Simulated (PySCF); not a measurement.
HFMgO, singlet, at a GFN2-xTB geometry (such geometries of metal compounds can be far from the true shape); PySCF with HF/6-31G, IEF-PCM(water).

Starting point, a job that works:

The PySCF input:
```python
from pyscf import gto, scf, solvent

mol = gto.Mole()
mol.atom = '''
    Mg   -0.04008855   -0.14652731   -0.49144867
    F     1.10128421    1.07540998   -0.12995143
    O    -1.05638264   -0.91052862    0.68392438
    H    -0.97943418   -0.63613309    1.59555189
'''
mol.basis = '6-31g'
mol.verbose = 4
mol.build()

mf = scf.RHF(mol)
mf = mf.PCM()
mf.with_solvent.method = 'IEF-PCM'
mf.with_solvent.eps = 78.3553
mf.kernel()
```

It converges to -374.55631 Eh.

Edit:
```diff
 mf.with_solvent.method = 'IEF-PCM'
-mf.with_solvent.eps = 78.3553
+mf.with_solvent.eps = 1.78
 mf.kernel()
```

**Question.** Predict the outcome of the edited job.

**Answer.** The optical dielectric constant of water was typed for the static one. The run ends without an error, but with the wrong result: -374.52330 Eh against -374.55631 Eh for the correct input (20.71 kcal/mol).

Edit:
```diff
 mf.with_solvent.method = 'IEF-PCM'
-mf.with_solvent.eps = 78.3553
+mf.with_solvent.eps = 'water'
 mf.kernel()
```

**Question.** What does the program do after this edit?

**Answer.** Eps was given the solvent's name. The program stops before any SCF cycle: `TypeError: unsupported operand type(s) for -: 'str' and 'float'`.
